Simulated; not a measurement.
The calcium ion Ca2+, 18 electrons, occupied as [Ar].

Calculated with a radial shooting solver on a logarithmic mesh with Libxc functionals: Dirac Kohn-Sham, PBE, spin-unpolarised, spherical densities, point nucleus.

Energy parts (eV):
part                      energy
total                 -18494.584
kinetic                18640.633
electron-nucleus      -43672.667
Hartree                 7508.298
exchange-correlation    -970.849

Orbitals (lengths in bohr, moments of r in powers of bohr):
| orbital | occ. | eigenvalue (eV) | <r^4> |
|---|---|---|---|
| 1s1/2 | 2 | -3964.402 | 0.0001626 |
| 2s1/2 | 2 | -429.7514 | 0.04384 |
| 2p1/2 | 2 | -352.5863 | 0.03620 |
| 2p3/2 | 4 | -348.8986 | 0.03717 |
| 3s1/2 | 2 | -62.2300 | 3.780 |
| 3p1/2 | 2 | -43.3156 | 5.917 |
| 3p3/2 | 4 | -42.9261 | 6.056 |

The highest occupied level is 3p3/2 at -42.926 eV. The density falls to 0.001 e/bohr^3 at r = 2.99 bohr. For comparison, the ionisation energy in NIST's Atomic Spectra Database is 50.913 eV (measured). In exact Kohn-Sham theory the highest level is minus the ionisation energy, but local and semilocal functionals leave it too shallow, through self-interaction and a potential that decays too fast; potentials with the right tail come closer.

Cost: the run behind this took 0.07 s of wall time on one thread (processor not recorded).
